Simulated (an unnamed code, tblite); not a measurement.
Cost and result up the ladder for [Cu(CN)2F2]2- (CuC2N2F2²⁻) (7 atoms). Charge -2, multiplicity 2. Geometry: B3LYP-D4/def2-SVPD.

Cartesian coordinates in Å:
```
Cu -0.151 0.441 -0.393
C 1.671 -0.200 0.253
N 2.720 -0.608 0.573
C -1.313 -0.846 0.678
N -1.984 -1.540 1.339
F -1.293 0.442 -1.958
F 0.350 2.310 -0.492
```

The unnamed code on 4 threads of Arm Neoverse N1 on a shared host; xTB runs through tblite. Times are rough, summed over both states, and most runs start from the orbitals of an earlier one. PBE0-D4/def2-TZVPD serves as the yardstick here, not as an exact answer. The other state is a singlet.

The xTB rows come from tblite. A multiply charged anion in the gas phase is held together partly by the finite basis. No other spin state of charge -2 was run.

Raw xTB energies of ions are shifted by several eV, and xTB has no spin-polarisation term.

```tsv
level	functions	wall time	vertical IE (eV)	difference from PBE0-D4/def2-TZVPD (eV)	remarks
GFN2-xTB	33	–	2.88	1.95	–
GFN1-xTB	33	–	3.29	2.36	–
PBE-D4/def2-TZVPD	276	15 s	-0.10	-1.03	HOMO above zero (-2 doublet)
PBE0-D4/def2-TZVPD	276	34 s	0.93	0.00	HOMO above zero (-2 doublet)
r2SCANh-D4/def2-TZVPD	276	47 s	0.64	-0.29	HOMO above zero (-2 doublet)
```
